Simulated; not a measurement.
Cd4+, 44 electrons, occupied as [Kr] 4d8. Method: Dirac Kohn-Sham, LDA (Slater exchange, Perdew-Wang correlation), spin-unpolarised, spherical densities, finite nucleus; open shells fill j = l - 1/2 first; Fermi nuclear charge, rms radius 4.6087 fm; computed with a radial shooting solver on a logarithmic mesh with Libxc functionals.

Radial electron density D(r) = 4 pi r^2 rho(r):

```
   r/bohr * D(r) (the largest magnitude, 77.6, reaches the edge; | marks zero)
 0.002982 |     *
 0.003852 |        *
 0.005016 |            *
 0.006531 |                  *
 0.008437 |                         *
  0.01099 |                                *
  0.01431 |                                      *
  0.01848 |                                          *
  0.02406 |                                           *
  0.03133 |                                        *
  0.04047 |                                     *
   0.0527 |                                       *
  0.06862 |                                               *
  0.08864 |                                                      *
   0.1154 |                                                   *
   0.1503 |                                        *
   0.1942 |                                     *
   0.2528 |                                           *
   0.3292 |                                        *
   0.4252 |                         *
   0.5537 |             *
    0.721 |             *
   0.9314 |             *
    1.213 |        *
    1.579 |  *
     2.04 |*
    2.656 *
    3.459 *
```

D(r) has 4 maxima, at r = 0.0215, 0.0945, 0.281, 0.826 bohr, and minima at 0.0425, 0.182, 0.624 bohr, inside which lie 2.05, 11.14, 29.09 electrons.

The run behind this took 0.09 s (wall time) on one thread (processor not recorded).
